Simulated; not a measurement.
A set of 12 reactions (group exchange), with CCSD(T)/CBS values in kJ/mol:

```tsv
reaction	ΔE
`[Br][Mg][Br]` + `N=C(F)C=O` → `[F][Mg][Br]` + `N=C(Br)C=O`	18.7
`C=C[Si](O)(O)[SiH3]` + SiH₄ → `C=C[Si](O)([SiH3])[SiH3]` + H₂O	111.5
`[SiH3][SiH2][SiH2][SiH2][SiH2][SiH3]` + `C=O` → `O=C[SiH2][SiH2][SiH3]` + `[SiH3][SiH2][SiH3]`	35.4
`[SiH3][SiH2][SiH2][SiH2][SiH2][SiH3]` + GeH₄ → `[SiH3][SiH2][SiH2][SiH2][GeH3]` + `[SiH3][SiH3]`	-8.2
`[SiH3][SnH3]` + `OC=S` → `S=C[SiH2][SnH3]` + H₂O	-28.5
`CSC(C)F` + `[F][AlH][S][SiH3]` → `[CH3][Al]([F])[S][SiH3]` + `CSCF`	-34.1
`[BH2][GaH][OH]` + SiH₄ → `[BH2][GaH][SiH3]` + H₂O	43.9
`C#[C][GeH]([CH3])[F]` + CH₄ → `C#[C][GeH]([CH3])[CH3]` + H–F	74.9
`OBO[SiH2][SiH3]` + `[InH3]` → `[SiH3][SiH2][InH2]` + `OBO`	35.8
`NC1=C[SiH]1Cl` + `C=C([SiH3])CF` → `NC1=C[SiH]1[SiH3]` + `C=C(Cl)CF`	155.2
`CC(C)(Cl)Cl` + CH₄ → `CC(C)(C)Cl` + HCl	-25.3
`C[CH2][Al]([CH3])[F]` + `OC(F)(F)N[SiH3]` → `[CH3][Al]([F])[NH][SiH3]` + `CCC(O)(F)F`	-136.3
```

Program: an electronic-structure code. Geometries: PBE0-D4/def2-TZVP. ΔE: electronic, gas phase. CBS: MP2 limit from def2 TZ/QZ plus the TZ coupled-cluster correction, frozen cores. This one scheme is used for every species. DFT in def2-TZVPP. B3LYP here is the variant with VWN-RPA as its local correlation; programs differ in this. Elements past krypton have def2 core potentials. For Br, Ga, Ge, In, Mg, Sn outer-core shells are correlated without core-valence functions, which leaves a few kJ/mol of doubt a bond. Scalar relativity is left out up to krypton. Each species was taken in one conformer, which may not be the lowest.

Q: Give the mean, mean absolute and largest difference (level minus CCSD(T)/CBS, kJ/mol) for: r2SCAN-D4, PBE0-D4, B3LYP-D4, ωB97X-V, ωB97M-V, B2PLYP, r2SCAN, HF/def2-TZVPP, MP2/def2-TZVPP, SCS-MP2/def2-TZVPP, CCSD/def2-TZVPP, CCSD(T)/def2-TZVPP, HF/def2-QZVPP, CCSD/CBS(def2). (Estimate.)

A: the program gave:
```csv
level,mean,mean absolute,largest
r2SCAN-D4,4.2,6.6,25.2
PBE0-D4,1.0,9.6,19.2
B3LYP-D4,4.2,5.8,17.4
ωB97X-V,6.4,7.6,22.6
ωB97M-V,5.6,7.0,17.0
B2PLYP,4.3,7.9,18.5
r2SCAN,4.1,7.2,26.8
HF/def2-TZVPP,13.5,19.9,49.1
MP2/def2-TZVPP,1.4,3.5,11.0
SCS-MP2/def2-TZVPP,3.7,6.0,16.7
CCSD/def2-TZVPP,2.5,4.6,10.0
CCSD(T)/def2-TZVPP,1.6,2.9,7.5
HF/def2-QZVPP,13.5,20.1,44.1
CCSD/CBS(def2),0.9,2.4,6.0
```

The largest T1 diagnostic in the set is 0.018, for `OC=S` (customary mark 0.02).

CCSD(T)/CBS is a level of theory with its own doubt, and the functionals carry their triple-zeta basis error, so these figures describe this set and don't rank the functionals.

Wall times of runs on species here (2 to 20 atoms): PBE0-D4/def2-TZVPP single point (43 runs), 0.15 to 9 s each on 2 to 4 threads, plus one NVIDIA H100 GPU for 5 of the runs; B97M-V/def2-TZVPP single point (30 runs), 0.45 to 15 s each on 2 to 4 threads, plus one NVIDIA H100 GPU for 3 of the runs; MP2/def2-QZVPP single point (32 runs), 3.7 to 56 s each on 2 to 4 threads, plus one NVIDIA H100 GPU for 5 of the runs; CCSD(T)/def2-TZVPP single point (43 runs), 0.25 s to 6.5 min each on 2 to 4 threads, plus one NVIDIA H100 GPU for 5 of the runs. They ran on various AMD EPYC, Arm Neoverse and Intel Xeon processors (where recorded). Some hosts and some GPUs were shared with other jobs. The program was a development build.
